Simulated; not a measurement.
Basis-set extrapolation for `[SiH3][Si]1(Cl)CN1` (PBE0-D4/def2-TZVP geometry, frozen core). Multiplicity 1, RHF reference.

|  | def2-TZVPP | def2-QZVPP |
| --- | --- | --- |
| HF | -1133.263138 | -1133.298434 |
| MP2 correlation | -0.807201 | -0.870762 |
| CCSD(T) correlation | -0.902186 | not run |

Energies in hartree. Use E(X) = E(∞) + A·exp(−7.88·√X) for Hartree–Fock and E(X) = E(∞) + B·X^(−2.97) for correlation, with X = 3 and 4, and add CCSD(T) minus MP2 of the smaller set to the MP2 limit.

**Question.** What is the CCSD(T) energy at the basis-set limit?

**Answer.** HF limit: -1133.298434 + (-0.035296) × 0.13774 = -1133.30330. MP2 limit: -0.870762 + (-0.063561) × 0.74074 = -0.91784. Higher-order term: -0.902186 − (-0.807201) = -0.09499. Total: -1134.31613 hartree, 395.9 kJ/mol below CCSD(T)/def2-TZVPP.

Wall-clock times of runs on this molecule (11 atoms): PBE0-D4/def2-TZVPP single point, 2.9 s; CCSD(T)/def2-TZVPP single point, 97 s. They ran on 4 threads of Intel Xeon Platinum 8488C. The hosts were shared, and the program was a development build.
